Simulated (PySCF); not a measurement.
## Deuteron quadrupole couplings in (Z)-3-methyl-2-hexene

Compound: (Z)-3-methyl-2-hexene, C₇H₁₄.
Geometry (GFN2-xTB, Å), atoms numbered from 1 in this order:
```
atom  x, y, z in Å
C1    -2.3362   -0.7079    0.6570
C2    -1.7662    0.6364    0.3385
C3    -0.6133    0.9041   -0.2623
C4    -0.1743    2.3179   -0.5092
C5     0.3654   -0.1451   -0.7201
C6     1.2972   -0.5738    0.4192
C7     2.2933   -1.6341   -0.0334
H8    -2.4553   -0.8130    1.7357
H9    -3.3249   -0.8059    0.2079
H10   -1.7086   -1.5182    0.3003
H11   -2.3947    1.4636    0.6472
H12   -0.8605    3.0307   -0.0590
H13   -0.1246    2.5141   -1.5807
H14    0.8205    2.4821   -0.0967
H15   -0.1604   -1.0235   -1.0980
H16    0.9680    0.2558   -1.5381
H17    0.6977   -0.9629    1.2443
H18    1.8384    0.2994    0.7900
H19    1.7726   -2.5150   -0.4037
H20    2.9246   -1.2515   -0.8328
H21    2.9324   -1.9363    0.7935
```

Level: PBE0/pcSseg-1 (PySCF, non-relativistic); Q(2H) = 0.00286 b; rigid geometry, the same for H and D, with no vibrational averaging.

Question: Rank these positions by the coupling χzz of a deuteron there, largest first.
A. H11 (vinylic hydrogen)
B. H16 (methylene hydrogen)
C. H12 (methyl hydrogen)

Answer: A (217 kHz), C (213 kHz), B (204 kHz).

Tabulate Vzz, the asymmetry η and χzz = 234.96 MHz × Q × Vzz for every hydrogen position.

```tsv
atom	bonded to	bond length (Å)	Vzz (au)	η	χzz (kHz)
H8	C1	1.090	0.3114	0.02	209
H9	C1	1.090	0.3112	0.02	209
H10	C1	1.085	0.3198	0.02	215
H11	C2	1.084	0.3229	0.08	217
H12	C4	1.087	0.3163	0.03	213
H13	C4	1.090	0.3107	0.02	209
H14	C4	1.089	0.3127	0.03	210
H15	C5	1.091	0.3062	0.01	206
H16	C5	1.092	0.3028	0.03	204
H17	C6	1.092	0.3043	0.02	205
H18	C6	1.092	0.3046	0.02	205
H19	C7	1.088	0.3144	0.02	211
H20	C7	1.088	0.3147	0.02	211
H21	C7	1.088	0.3161	0.01	212
```

How does χzz go with the bond length over the 14 C–H bonds?

A straight-line fit has a slope of -15.0 kHz for each 0.01 Å, with a correlation coefficient of -0.97, over lengths from 1.084 to 1.092 Å. The longer bonds have the smaller couplings here.

A static deuteron (I = 1) shows a doublet split by (3/2)χ, (3/4)χ(1 + η) and (3/4)χ(1 − η) with the field along z, y and x of the gradient. What are these for H10?

With |χ| = 214.9 kHz and η = 0.025: 322, 165 and 157 kHz, to first order and without motion.

Isolated species at its GFN2-xTB geometry (one conformer only). GFN2-xTB bond lengths can be off by several hundredths of an ångström, more for odd bonds, and the gradients follow them. With so small a basis the couplings can be 20 % off.

These values come from a run that also computed NMR shieldings. Hardware: one thread, Arm Neoverse N1 (aarch64), no GPU (shared host). Cost: 65 s (with the writing of density and orbital grids), 0.85 GiB resident at most.
